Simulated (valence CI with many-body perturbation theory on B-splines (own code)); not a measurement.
## At XXII: calculated level list

Computed by valence CI with perturbative core correlation (CI+MBPT): four valence electrons over a frozen Dirac-Fock core [Kr] 4d10 4f14, radial functions for each j: 11 s, 11 p, 10 d, 8 f, 5 g, 2 h, with the one-electron correlation potential Σ1 (screened to all orders), the two-electron term Σ2, the three-electron term Σ3, Breit, model QED; selected single and double excitations, second order for the rest, scaled by the run's own slope (own B-spline code, finite nucleus).

No measured spectrum was set against this ion. As an estimate, levels hold to about 250 cm⁻¹ or 0.2 % of their energy and the worst to 1 %, as in measured heavy ions of charge 2 to 7. The list stops below the first excitations out of the core.

Levels 1 to 5 of 5, with energies above the lowest level, (5s^2 5p1/2^2) J=0. "Leading %" is the weight of the configuration and term that name the level; weights of strongly mixed levels are sums over their largest components and can fall short. In the jj column 3d3/2^4 stands for four electrons in 3d with j = 3/2. Lifetimes count E1, E2, E3, M1 and M2 decay at the calculated energies, and are blank where another channel may lead or the interval is too uncertain; long ones can be off by a factor of two.

| No. | Configuration | Term | J | E (cm⁻¹) | Leading % | Second component | Lifetime | Leading jj |
| --- | --- | --- | --- | --- | --- | --- | --- | --- |
| 1 | 5s2 5p2 | 3P | 0 | 0 | 71 | 28 % 5s2 5p2 1S |  | 5s^2 5p1/2^2 (99 %) |
| 2 | 5s2 5p2 | 3P | 1 | 293910 | 99 |  | 3.17 μs | 5s^2 5p1/2 5p3/2 (99 %) |
| 3 | 5s2 5p2 | 1D | 2 | 311600 | 62 | 37 % 5s2 5p2 3P | 48.4 μs | 5s^2 5p1/2 5p3/2 (99 %) |
| 4 | 5s2 5p2 | 3P | 2 | 619440 | 62 | 37 % 5s2 5p2 1D | 1.65 μs | 5s^2 5p3/2^2 (99 %) |
| 5 | 5s2 5p2 | 1S | 0 | 658240 | 70 | 28 % 5s2 5p2 3P | 1.23 μs | 5s^2 5p3/2^2 (98 %) |

The ionisation energy to 5s2 5p 2P°_1/2 of the next ion comes out as 587.75 eV (NIST: 600 ± 30 eV (theoretical)). All 5 levels together are meant to be complete up to 678670 cm⁻¹.

Run time: the calculation behind this took 2.3 min of wall time on one thread of Intel Xeon Platinum 8259CL (Skylake/Cascade Lake). The host was shared with other jobs.
